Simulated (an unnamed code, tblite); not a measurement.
Removing and adding an electron: Rh(C5H4Cl)(CO)2 (C₇H₄ClO₂Rh). The state is a singlet with charge 0. Geometry: PBE-D4/def2-SVP. The unnamed code, gas phase; energy differences of separate SCF runs; the oxidised species was run as a doublet alone; the reduced species was run as a doublet alone.

Cartesian coordinates in Å:
```
Rh 0.0687 -0.1292 0.8449
C 0.6792 -0.5864 -1.2947
Cl 1.8751 -1.7379 -1.7819
C 0.9289 0.8239 -1.1011
C -0.3288 1.4104 -0.8003
C -1.3512 0.3781 -0.8651
C -0.7362 -0.8551 -1.2169
H 1.9045 1.3168 -1.1643
H -0.5066 2.4703 -0.5819
H -2.4251 0.5360 -0.7082
H -1.2165 -1.8247 -1.3828
C -0.7239 0.4873 2.4022
O -1.2310 0.8831 3.3711
C 1.1798 -1.2360 1.8375
O 1.8832 -1.9365 2.4417
```

In the def2 sets Rh takes a core potential; there is no spin–orbit coupling. The xTB rows come from tblite.

```
              level  −HOMO (eV)  vertical IE (eV)  −LUMO (eV)  vertical EA (eV)  HOMO–LUMO gap (eV)  IE − EA (eV)                       remarks
   PBE-D4/def2-TZVP        5.37              7.85        2.54              0.17                2.83          7.68  HOMO above zero (-1 doublet)
r2SCAN-D4/def2-TZVP        5.53              7.87        2.43              0.14                3.10          7.74  HOMO above zero (-1 doublet)
  PBE0-D4/def2-TZVP        6.30              7.90        1.54              0.10                4.76          7.80  HOMO above zero (-1 doublet)
```

Estimate the rows for GFN1-xTB, GFN2-xTB.


```tsv
level	−HOMO (eV)	vertical IE (eV)	−LUMO (eV)	vertical EA (eV)	HOMO–LUMO gap (eV)	IE − EA (eV)
GFN1-xTB	11.53	14.06	8.59	5.91	2.94	8.15
GFN2-xTB	10.52	13.03	7.78	4.96	2.74	8.08
```

   A HOMO above zero means that the electron is unbound at that level or that self-interaction error raises the level; the energy of removing that electron tells which. Raw xTB energy differences between charge states are shifted by several eV; the methods need an empirical correction for them. Sets without diffuse functions give affinities that are too small.

Wall time of the runs with 15 atoms in the input: PBE-D4/def2-TZVP single point in the unnamed code (3 runs), 7.5 to 18 s each on 4 threads; r2SCAN-D4/def2-TZVP single point in the unnamed code (3 runs), 19 to 38 s each on 4 threads; PBE0-D4/def2-TZVP single point in the unnamed code (3 runs), 16 to 43 s each on 4 threads. They ran on Arm Neoverse V1. Each time covers all that its run computed. The hosts were shared, so the times are rough. The unnamed code was a development build.
